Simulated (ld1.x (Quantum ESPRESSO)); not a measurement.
# PBE PAW dataset for erbium (Er), scalar-relativistic all-electron reference.

```json
{"Element": "Er (Z = 68)", "Generator": "ld1.x (Quantum ESPRESSO) 7.5", "Type": "PAW", "Functional": "PBE", "Relativity": "scalar-relativistic", "Frozen core": "[Kr]", "Valence charge": "32", "Reference configuration": "4d10 4f12 5s2 5p6 5d0 6s2 6p0", "Partial waves": "5s (bound): rcut 1.60, rcutus 1.75 bohr; 6s (bound): rcut 1.60, rcutus 1.75 bohr; 5p (bound): rcut 2.50, rcutus 3.15 bohr; 6p (bound, empty): rcut 2.50, rcutus 3.15 bohr; 4d (bound): rcut 0.80, rcutus 1.05 bohr; 5d (bound, empty): rcut 0.80, rcutus 1.05 bohr; 4f (bound): rcut 0.95, rcutus 1.20 bohr; 4f channel at 2.9 Ry: rcut 0.95, rcutus 1.20 bohr", "Local potential": "all-electron potential smoothed inside 1.50 bohr (lloc = -2)", "Core correction": "a·sin(br)/r model core inside 1.05 bohr", "Augmentation charge": "BESSEL, radius 0.75 bohr"}
```

All-electron outer shells of the reference configuration (PBE, scalar-relativistic, ld1.x):

```csv
shell,level (eV),outermost node (bohr),outermost maximum (bohr)
4s,-426.00,0.27,0.47
4p,-314.56,0.27,0.49
4d,-165.35,0.25,0.51
5s,-51.86,0.60,1.11
5p,-26.38,0.65,1.28
6s,-3.83,1.52,3.38
4f,-3.13,–,0.51
6p,-1.13,1.87,4.74
5d,-0.91,0.73,2.10
```

(1) Is the overlap operator S = 1 + Σ q|β⟩⟨β| positive definite (Bessel basis up to 400 Ry)?

Results:

(1) No: its lowest eigenvalue is -0.760, in the p channel, so the generalised eigenproblem breaks down once the basis is large enough.

Its largest configuration-test error is -3.5 meV (4d10 4f12 5s2 5p6 5d0 6s0 6p0). Test run stopped at test 3 of 7 (negative rho).

The ghost test of this file was not conclusive. Its overlap operator is not positive definite in a basis up to 400 Ry (lowest eigenvalue p -0.76), so the file is unfit for use: the generalised eigenproblem breaks down once the basis is large enough, and its test numbers describe a broken file.

Run time: the run behind this took 5.9 s on one thread (processor not recorded).
